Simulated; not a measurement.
The gradient vanishes at this geometry of B3N.

```xyz
4

B     -0.0181     0.0000     0.0000
N      1.2895     0.0000     0.0000
B     -0.6357     1.5778     0.0000
B     -0.6357    -1.5778     0.0000
```
Charge 0, spin multiplicity 1.

**Question.** Minimum or saddle, according to PBE/def2-TZVP, restricted as run?

**Answer.** First-order saddle, 77i cm⁻¹. Modes (cm⁻¹): 77i, 151, 169, 631, 944, 1597. The lowest imaginary mode moves mainly N2, B3, B4, B1. Stepping along it and relaxing lowers the energy by 69.1 kcal/mol: the atoms rearrange to a network that is planar, 5 bonds (1 B with 2 neighbours, 2 B with 3 neighbours, 1 N with 2 neighbours), and the point group is then C2v (minimum). The multiplicity was held at 1; other spin states were not compared, and one may lie lower.
